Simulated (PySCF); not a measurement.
Correlation energy of La⁴⁷⁺ (lanthanum, charge +47)

[Ne], closed-shell 1S. Computed with PySCF 2.14 in an uncontracted even-tempered set (17 s from 24 bohr⁻², ratio 2.5; 11 p from 31 bohr⁻², ratio 2.5; 5 d from 130 bohr⁻², ratio 2.7; 4 f from 190 bohr⁻², ratio 2.7), with the spin-free X2C one-electron Hamiltonian (Gaussian nucleus). Frozen: nothing; 10 electrons correlated; the 13 highest virtual orbitals of each spin left out.

```json
{"level": "CCSD", "correlation energy (mhartree)": "-412.45"}
{"level": "(T)", "correlation energy (mhartree)": "-0.07"}
{"level": "CCSD(T)", "correlation energy (mhartree)": "-412.52"}
```

Diagnostics: T1 = 3.2e-05, D1 = 0.0000, largest double amplitude 0.003.

Task: Is a single reference adequate?

Result: Yes, within this model without spin-orbit coupling: T1 lies below 0.03 and no double amplitude reaches 0.07.

At this charge the one-electron X2C treatment keeps the bare 1/r₁₂, with no two-electron picture change or Breit term. That inflates the 1s pair energies well beyond their four-component values; and a scalar Hamiltonian misses the large spin-orbit splitting of the p shells, which matters for ns² → np² pairs.
